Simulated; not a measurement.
Reactions of CH4FNSi, SMILES `C=N[SiH2]F`.

Calculated with an electronic-structure code (gas phase, PBE0-D4/def2-TZVP geometries, no zero-point term in ΔE). CCSD(T)/CBS is the MP2 limit (def2-TZVPP, def2-QZVPP) plus CCSD(T) − MP2 in def2-TZVPP, frozen cores. This one scheme is used for every species. Elements past krypton have def2 core potentials. For Ge, In, Sb outer-core shells are correlated without core-valence functions, which leaves a few kJ/mol of doubt a bond. Scalar relativity is left out up to krypton. One conformer a species, not always the lowest. Close contacts that the SMILES don't draw, and that count in the energies: In···Cl 2.94 Å in `ClC[CH2][InH2]`.

```json
{"reaction": "`C=N[SiH2]F` + `NCF` → `FCN[SiH2]F` + `C=N`", "CCSD(T)/CBS(def2) (eV)": "-0.13"}
{"reaction": "`C=N[SiH2]F` + `SC[SiH2][SbH2]` → `C=N[SiH2][SbH2]` + `F[SiH2]CS`", "CCSD(T)/CBS(def2) (eV)": "0.12"}
{"reaction": "`C=N[SiH2]F` + `ClC[CH2][InH2]` → `C=N[SiH](F)CCl` + `[CH3][InH2]`", "CCSD(T)/CBS(def2) (eV)": "?"}
{"reaction": "`C=N[SiH2]F` + `NC[SiH3]` → `F[SiH2]NC[SiH3]` + `C=N`", "CCSD(T)/CBS(def2) (eV)": "-0.18"}
{"reaction": "`C=N[SiH2]F` + `CO[SiH](C)O` → `C=N[SiH2]C` + `CO[SiH](O)F`", "CCSD(T)/CBS(def2) (eV)": "?"}
{"reaction": "`C=N[SiH2]F` + `B[SiH2]O[SiH2]F` → `F[SiH2]O[SiH2]F` + `B[SiH2]N=C`", "CCSD(T)/CBS(def2) (eV)": "?"}
{"reaction": "`C=N[SiH2]F` + `F[SiH](F)O[SiH2]S` → `C=N[SiH2]S` + `F[SiH2]O[SiH](F)F`", "CCSD(T)/CBS(def2) (eV)": "-0.03"}
{"reaction": "`C=N[SiH2]F` + `B1CN1` → `C=N[SiH2]N1BC1` + H–F", "CCSD(T)/CBS(def2) (eV)": "0.64"}
{"reaction": "`C=N[SiH2]F` + `F[CH2][AlH][SiH3]` → `C=N[SiH2][AlH][SiH3]` + difluoromethane", "CCSD(T)/CBS(def2) (eV)": "1.82"}
{"reaction": "`C=N[SiH2]F` + `BC(=C)[O][GeH3]` → `BC(=C)O[SiH2]F` + `C=[N][GeH3]`", "CCSD(T)/CBS(def2) (eV)": "-0.28"}
```

Question: Fill in the missing values. (An estimate is asked.)

Answer: Computed: `C=N[SiH2]F` + `ClC[CH2][InH2]` → `C=N[SiH](F)CCl` + `[CH3][InH2]`: -0.18 eV; `C=N[SiH2]F` + `CO[SiH](C)O` → `C=N[SiH2]C` + `CO[SiH](O)F`: -0.14 eV; `C=N[SiH2]F` + `B[SiH2]O[SiH2]F` → `F[SiH2]O[SiH2]F` + `B[SiH2]N=C`: -0.08 eV.

Largest T1 diagnostic: 0.014, for `C=N[SiH2][SbH2]`.

Wall times of runs on species here (2 to 13 atoms): PBE0-D4/def2-TZVPP single point (30 runs), 0.15 to 13 s each on 2 to 4 threads, plus one NVIDIA H100 GPU for one of the runs; MP2/def2-QZVPP single point (26 runs), 6 to 37 s each on 2 to 4 threads, plus one NVIDIA H100 GPU for one of the runs; PBE0-D4/def2-TZVP relaxation (30 runs), 0.76 s to 4 min each on 2 to 4 threads, plus one NVIDIA H100 GPU for one of the runs; PBE0-D4/def2-TZVP vibrational analysis (18 runs), 1.2 s to 2.8 min each on 2 to 4 threads. They ran on various AMD EPYC, Arm Neoverse and Intel Xeon processors (where recorded). Some hosts and some GPUs were shared, and the program was a development build.
